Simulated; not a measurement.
Family: hydrosilsesquioxane cages (HSiO1.5)n. Gas-phase values, no solvent. Each species was relaxed from one start; no search for lower structures was made at this level.

Method: PBE-D3(BJ)/def2-SVP.

```tsv
species	vertical ionisation energy (Delta-SCF) (eV)	HOMO–LUMO gap (eV)
(HSiO1.5)4 cage, tetrahedron	10.48	7.44
(HSiO1.5)6 cage, 3-membered prism	10.07	7.53
(HSiO1.5)8 cage, 4-membered prism	9.25	6.83
(HSiO1.5)10 cage, 5-membered prism	9.19	7.08
(HSiO1.5)12 cage, 6-membered prism	8.99	7.12
(HSiO1.5)20 cage, dodecahedron	8.81	7.29
```
